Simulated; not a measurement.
Input (B3LYP-D3(BJ)/def2-TZVP):

Input:
```yaml
crystal:
  periodic: [false, false, false]
  atoms:
    - {symbol: Si, position_ang: [-0.12878588, -0.07010594, 0.78984263]}
    - {symbol: F, position_ang: [-1.27509312, -0.85054009, -0.11934247]}
    - {symbol: Cl, position_ang: [-0.30581526, 1.84149038, -0.29234449]}
    - {symbol: Cl, position_ang: [1.58509158, -0.93335622, -0.29399962]}
basis:
  gaussian:
    orbitals: def2-TZVP
hamiltonian:
  xc: b3lyp
  dispersion: d3bj
total_charge: -1
relax: {f_tol: 0.002, max_steps: 150}
```

Output:

```
Functional definition: B3LYP
integrals: 0.06 GiB planned
943 factors; their error is unknown
mean field: 0.56 GiB planned
mean field evaluation 1: about -35648.7752 eV, gradient 1.1e1 eV
mean field evaluation 2: about -35648.7096 eV, gradient 1.2e1 eV
mean field evaluation 4: about -35649.0743 eV, gradient 6.6e-1 eV
mean field evaluation 8: about -35649.1691 eV, gradient 1.3e-1 eV
mean field evaluation 16: about -35649.1691 eV, gradient 2.9e-5 eV
mean field -35649.16913320 eV, -1310.0828017705 hartree, gradient 2.9e-5 eV, S^2 0.000000; 0 other end points of the search recorded, 0 dependent functions left out
the calculation of the forces begins
reference -35649.16935029 eV, -1310.0828097484 hartree; 29, 29 occupied and 113, 113 virtual orbitals, 943 factors
relax step   1: F+E_penalty+E_count = -35649.39651840 eV  Δ(F+E_penalty+E_count) = +0.000e0 eV  max|allowed force component| = 4.349e-1 eV/Å  Δτ_max = 0.0000 Å  (25 SCF iters, accepted)
these checks for a lower state are left out or cut short: starts, cluster_reference, orbital_swaps, neighbouring_geometries, increment
integrals: 0.06 GiB planned
943 factors; their error is unknown
mean field: 0.55 GiB planned
mean field -35649.19102195 eV, -1310.0836061671 hartree, gradient 1.1e-5 eV, S^2 0.000000; 0 other end points of the search recorded, 0 dependent functions left out
the calculation of the forces begins
reference -35649.19124014 eV, -1310.0836141856 hartree; 29, 29 occupied and 113, 113 virtual orbitals, 943 factors
relax step   2: F+E_penalty+E_count = -35649.41575807 eV  Δ(F+E_penalty+E_count) = -1.924e-2 eV  max|allowed force component| = 4.523e-1 eV/Å  Δτ_max = 0.0693 Å  (28 SCF iters, accepted)
these checks for a lower state are left out or cut short: starts, cluster_reference, orbital_swaps, neighbouring_geometries, increment
integrals: 0.06 GiB planned
943 factors; their error is unknown
mean field: 0.55 GiB planned
mean field -35649.19866663 eV, -1310.0838871041 hartree, gradient 1.8e-5 eV, S^2 0.000000; 0 other end points of the search recorded, 0 dependent functions left out
the calculation of the forces begins
reference -35649.19888497 eV, -1310.0838951279 hartree; 29, 29 occupied and 113, 113 virtual orbitals, 943 factors
relax step   3: F+E_penalty+E_count = -35649.42352481 eV  Δ(F+E_penalty+E_count) = -7.767e-3 eV  max|allowed force component| = 2.043e-1 eV/Å  Δτ_max = 0.0158 Å  (28 SCF iters, accepted)
these checks for a lower state are left out or cut short: starts, cluster_reference, orbital_swaps, neighbouring_geometries, increment
integrals: 0.06 GiB planned
943 factors; their error is unknown
mean field: 0.55 GiB planned
mean field evaluation 32: about -35649.1086 eV, gradient 2.3e-3 eV
mean field -35649.20167059 eV, -1310.0839974975 hartree, gradient 1.8e-5 eV, S^2 0.000000; 0 other end points of the search recorded, 0 dependent functions left out
the calculation of the forces begins
reference -35649.20188925 eV, -1310.0840055329 hartree; 29, 29 occupied and 113, 113 virtual orbitals, 943 factors
relax step   4: F+E_penalty+E_count = -35649.42624846 eV  Δ(F+E_penalty+E_count) = -2.724e-3 eV  max|allowed force component| = 7.058e-2 eV/Å  Δτ_max = 0.0131 Å  (28 SCF iters, accepted)
these checks for a lower state are left out or cut short: starts, cluster_reference, orbital_swaps, neighbouring_geometries, increment
integrals: 0.06 GiB planned
943 factors; their error is unknown
mean field: 0.55 GiB planned
mean field -35649.20180623 eV, -1310.0840024821 hartree, gradient 1.8e-5 eV, S^2 0.000000; 0 other end points of the search recorded, 0 dependent functions left out
the calculation of the forces begins
reference -35649.20202496 eV, -1310.0840105203 hartree; 29, 29 occupied and 113, 113 virtual orbitals, 943 factors
relax step   5: F+E_penalty+E_count = -35649.42643350 eV  Δ(F+E_penalty+E_count) = -1.850e-4 eV  max|allowed force component| = 3.046e-2 eV/Å  Δτ_max = 0.0035 Å  (30 SCF iters, accepted)
these checks for a lower state are left out or cut short: starts, cluster_reference, orbital_swaps, neighbouring_geometries, increment
integrals: 0.06 GiB planned
943 factors; their error is unknown
mean field: 0.55 GiB planned
mean field -35649.20183196 eV, -1310.0840034278 hartree, gradient 7.1e-5 eV, S^2 0.000000; 0 other end points of the search recorded, 0 dependent functions left out
the calculation of the forces begins
reference -35649.20205071 eV, -1310.0840114666 hartree; 29, 29 occupied and 113, 113 virtual orbitals, 943 factors
relax step   6: F+E_penalty+E_count = -35649.42646938 eV  Δ(F+E_penalty+E_count) = -3.588e-5 eV  max|allowed force component| = 9.371e-3 eV/Å  Δτ_max = 0.0010 Å  (20 SCF iters, accepted)
these checks for a lower state are left out or cut short: starts, cluster_reference, orbital_swaps, neighbouring_geometries, increment
integrals: 0.06 GiB planned
943 factors; their error is unknown
mean field: 0.55 GiB planned
mean field -35649.20191020 eV, -1310.0840063028 hartree, gradient 4.5e-5 eV, S^2 0.000000; 0 other end points of the search recorded, 0 dependent functions left out
the calculation of the forces begins
reference -35649.20212894 eV, -1310.0840143414 hartree; 29, 29 occupied and 113, 113 virtual orbitals, 943 factors
relax step   7: F+E_penalty+E_count = -35649.42647692 eV  Δ(F+E_penalty+E_count) = -7.543e-6 eV  max|allowed force component| = 3.067e-3 eV/Å  Δτ_max = 0.0016 Å  (20 SCF iters, accepted)
these checks for a lower state are left out or cut short: starts, cluster_reference, orbital_swaps, neighbouring_geometries, increment
integrals: 0.06 GiB planned
943 factors; their error is unknown
mean field: 0.55 GiB planned
mean field -35649.20189755 eV, -1310.0840058381 hartree, gradient 2.1e-5 eV, S^2 0.000000; 0 other end points of the search recorded, 0 dependent functions left out
the calculation of the forces begins
reference -35649.20211630 eV, -1310.0840138769 hartree; 29, 29 occupied and 113, 113 virtual orbitals, 943 factors
relax step   8: F+E_penalty+E_count = -35649.42647778 eV  Δ(F+E_penalty+E_count) = -8.533e-7 eV  max|allowed force component| = 2.590e-4 eV/Å  Δτ_max = 0.0003 Å  (18 SCF iters, accepted)
integrals: 0.06 GiB planned
943 factors; their error is unknown
mean field: 0.55 GiB planned
mean field evaluation 64: about -35649.1087 eV, gradient 8.1e-2 eV
mean field -35649.20189755 eV, -1310.0840058381 hartree, gradient 2.1e-5 eV, S^2 0.000000; 1 other end points of the search recorded, 0 dependent functions left out
the calculation of the forces begins
reference -35649.20211630 eV, -1310.0840138769 hartree; 29, 29 occupied and 113, 113 virtual orbitals, 943 factors
Total energy: -35649.42669652 eV, -1310.0922670480 hartree
Atom 0 at    -0.155868    -0.088561     0.787168 Å, force    -0.000210    -0.000144    -0.000259 eV/Å
Atom 1 at    -1.313234    -0.876649    -0.100928 Å, force     0.000213     0.000146     0.000202 eV/Å
Atom 2 at    -0.285047     1.881276    -0.300211 Å, force     0.000019    -0.000032     0.000028 eV/Å
Atom 3 at     1.629546    -0.928578    -0.301872 Å, force    -0.000023     0.000030     0.000029 eV/Å
Dipole moment:    -0.046248    -0.031526     0.022142 e Å
```
